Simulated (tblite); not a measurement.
C5H10N2Si.
Numbering: `[NH2:1][CH2:2][c:3]1[cH:4][cH:5][n:6]([SiH3:7])[cH:8]1` (hydrogens: H9, H10 on N1; H11, H12 on C2; H13 on C4; H14 on C5; H15, H16, H17 on Si7; H18 on C8)

Geometry (GFN2-xTB, Å), atoms numbered from 1 in this order:
```
atom  x, y, z in Å
N1    -3.0397    0.5423   -0.6599
C2    -2.2455   -0.1261    0.3695
C3    -0.8063   -0.3131   -0.0062
C4    -0.2732   -1.3731   -0.7900
C5     1.0524   -1.1205   -0.9564
N6     1.3814    0.0491   -0.3232
Si7    2.9881    0.7262   -0.2134
C8     0.2335    0.5322    0.2510
H9    -2.6431    1.4569   -0.8544
H10   -2.9951    0.0070   -1.5219
H11   -2.3188    0.4749    1.2801
H12   -2.7106   -1.0981    0.5570
H13   -0.8199   -2.2145   -1.1703
H14    1.8011   -1.6804   -1.4820
H15    2.8082    2.0632    0.3427
H16    3.7952   -0.1255    0.6619
H17    3.5348    0.7572   -1.5696
H18    0.2488    1.4486    0.8084
```

Computed with GFN2-xTB (tblite): harmonic, unscaled wavenumbers at the GFN2-xTB geometry, gas phase. The method is semi-empirical: single wavenumbers can be off by several per cent or more. Modes of hydrogen on silicon can be 10 to 20 % off. One conformer, not necessarily the lowest. The optimisation stopped once no atom felt more than 0.01 eV/Å.

Lowest wavenumbers of the output (negative numbers stand for imaginary wavenumbers):
```
mode    cm-1
  1     -30.8
  2      35.0
  3     101.2
  4     164.3
  5     172.7
  6     270.6
  7     359.7
  8     385.3
  9     478.9
 10     556.6
```

Is this structure a minimum?

Not by this Hessian. 1 mode is imaginary beyond 20i (31i cm⁻¹), so at this level the point lies at or near a first-order saddle. The curvature is small, so loose convergence or finite differences may be the whole cause.

Which atoms move in the imaginary mode?

31i: H16 (Si–H hydrogen) 33 %, H17 (Si–H hydrogen) 32 %, H15 (Si–H hydrogen) 26 %. These are shares of the mass-weighted motion.

What is the remedy?

Step along that mode in both directions, optimise again with tighter thresholds and repeat the frequencies. The zero-point energy of this point (87.1 kcal/mol) counts the 47 real modes alone, and thermal corrections from it aren't those of a minimum.

On Arm Neoverse V2, one thread, shared host with 32 logical CPUs at a one-minute load of 18, this took 0.53 s wall. This covers the Hessian and the dipole derivatives.
